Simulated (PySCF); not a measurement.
C$_{2}$HO, doublet, at a GFN2-xTB geometry; PySCF with PBE/6-31+G*, TDA.

Starting point, a job that works:

PySCF was given this input:
```python
from pyscf import gto, scf, dft, tdscf

mol = gto.Mole()
mol.atom = '''
    C     0.020962   -0.291180   -1.196607
    C     0.004407    0.004021    0.017111
    H     0.107673   -0.539854   -2.209945
    O    -0.032486    0.282851    1.160865
'''
mol.basis = '6-31+g*'
mol.charge = 0
mol.spin = 1
mol.verbose = 3
mol.build()

mf = dft.UKS(mol)
mf.xc = 'pbe'
mf.kernel()
td = mf.TDA()
td.nstates = 5
td.kernel()
td.analyze()
```

It converges to -151.75284 Eh.

Edit:
```diff
 mf.kernel()
-td = mf.TDA()
+td = mf.TDDFT_TDA()
 td.nstates = 5
```

Question: What does the program do after this edit?

Answer: The class name is misspelt. The run stops with an error: `AttributeError: 'UKS' object has no attribute 'TDDFT_TDA'`.

Edit:
```diff
 td = mf.TDA()
-td.nstates = 5
+td.nstate = 5
 td.kernel()
```

Question: What happens when this is run?

Answer: td.nstate is no attribute, so the default of three states ran. The run ends without an error and gives excitation energies of 0.21, 5.10, 5.46 eV, where the correct input gives 0.21, 5.10, 5.46, 5.81, 5.93 eV.

Edit:
```diff
 td.nstates = 5
+td.max_cycle = 1
 td.kernel()
```

Question: Predict the outcome of the edited job.

Answer: td.max_cycle is too small. The run doesn't converge: `TD-SCF states [0, 1, 2, 3, 4] not converged.`.
